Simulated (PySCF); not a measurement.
# SnAt⁺: frontier orbitals

LDA at R = 2.703 Å; PySCF, scalar-relativistic core potentials, basis sets Sn cc-pVDZ-PP with ECP28, At cc-pVDZ-PP with ECP60. State: ¹Σ⁺ (singlet), closed shell. Only the outer orbitals are listed, counted within each symmetry, core potentials removing the inner ones.

| orbital | occ. | ε (eV) | on Sn (%) | main shells (%) |
| --- | --- | --- | --- | --- |
| 7σ | 2 | -25.08 | 4 | 95 At s |
| 8σ | 2 | -17.76 | 85 | 84 Sn s, 11 At p |
| 9σ | 2 | -12.79 | 43 | 57 At p, 30 Sn p, 12 Sn s |
| 5π | 2 | -12.24 | 15 | 85 At p, 14 Sn p |
| 5π | 2 | -12.24 | 15 | 85 At p, 14 Sn p |
| 6π | 0 | -9.50 | 85 | 86 Sn p, 14 At p |
| 6π | 0 | -9.50 | 85 | 86 Sn p, 14 At p |
| 10σ | 0 | -7.15 | 73 | 70 Sn p, 27 At p |

Question: Which are the highest filled and the lowest empty level, where do they sit, and how wide is the gap?

Answer: Highest filled 5π at -12.24 eV (in %: 85 At p, 14 Sn p); lowest empty 6π at -9.50 eV (in %: 86 Sn p, 14 At p); the gap at LDA is 2.74 eV.

```json
{
  "bond order (Mayer)": "1.86",
  "⟨S²⟩": "0.000",
  "charge on Sn (Mulliken, basis-dependent)": "0.77",
  "charge on Sn (Löwdin, basis-dependent)": "0.68",
  "dipole moment (positive dipole points towards At; it is taken about the centre of mass and depends on that origin)": "-4.81 D",
  "polarisability along the bond": "107.1 bohr³",
  "polarisability across the bond": "37.2 bohr³"
}
```

These are scalar-relativistic numbers at best; spin–orbit coupling would shift them, the dissociation energy most.
